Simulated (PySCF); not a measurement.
Si(H)(Cl)2(OMe) (CH4Cl2OSi), SMILES CO[SiH](Cl)Cl.

Geometry: PBE0-D3(BJ)/def2-SVP. Other conformers were not sampled.

Two levels are set side by side: PBE/def2-TZVP (PySCF) and M06-2X/def2-TZVP (PySCF). Same geometry, gas phase. Differences are taken from unrounded values.

```
quantity                     M06-2X
---------------------------  ------
orbital gap (eV)              11.63
highest occupied level (eV)  -10.39
lowest empty level (eV)        1.24
dipole moment (D)              2.11
mean polarisability (bohr³)    61.0
```

**Question.** What does PBE give, and how far is it from M06-2X? (An estimate is asked for; the answer gives what the named calculation found.)

**Answer.** 
```
quantity                       PBE  PBE minus M06-2X
---------------------------  -----  ----------------
orbital gap (eV)              6.76             -4.86
highest occupied level (eV)  -7.29              3.10
lowest empty level (eV)      -0.53             -1.77
dipole moment (D)             1.92             -0.19
mean polarisability (bohr³)   64.4               3.4
```

PBE's occupied levels lie high since its potential decays too fast outside the molecule; exact exchange lowers them and widens the gap. Loosely held outer electrons make PBE densities more polarisable. Differences between two approximate levels are no errors against the true value.

Rough cost on one machine, each run with all the roots and properties that it gave: M06-2X against PBE about 3 times.
